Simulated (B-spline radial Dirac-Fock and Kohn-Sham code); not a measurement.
## Md: non-radiative channels of the 3s vacancy

System: the free mendelevium atom in the configuration [Rn] 5f13 7s2.

Model: a relativistic independent-particle model: LDA orbitals of the hole state, radiative multipoles to third order, Auger rates from the Coulomb interaction with a continuum orbital, Dirac-Fock energies. Program: a B-spline atomic structure program. Kinetic energies are configuration averages from the vacuum level; the two-hole energies are estimated from single-hole states.

```
transition  kinetic energy (eV)  width (meV)  share (%)
   M1-M3N2                 2.25         1120        5.2
   M1-M2O2                21.13          380        1.8
   M1-M2O3                125.0          409        1.9
   M1-M2O5                268.9          299        1.4
   M1-M3N3                408.2          561        2.6
   M1-M4N1                469.2          559        2.6
   M1-M5N1                742.4          744        3.5
   M1-M3N5                796.1          546        2.5
   M1-M3N6                    –         4290       20.0
   M1-M3N7                    –         5060       23.5
   M1-M5N3               1350.0          271        1.3
   M1-M5N5               1739.6          315        1.5
   M1-M3O6               1858.9          357        1.7
   M1-M3O7               1861.5          403        1.9
   M1-M5N6                    –          268        1.2
   M1-M5N7                    –          379        1.8
```

A dash stands for an energy that rests on an unreliable hole state.

Coster-Kronig rates are the weakest part of this model and often come out 1.5 to 2.5 times too large. Channels within a few eV of threshold rest on estimated energies and may be closed in reality. The listed channels hold 74 % of the non-radiative rate. Summed by principal shells, of 21.5 eV in all: MMN 73.0 %, MMO 16.6 %, MNN 6.3 %, MNO 2.1 %, MMP 1.6 %.

Values without a named source are computed, but for edge energies of neutral atoms, which are taken from tables.
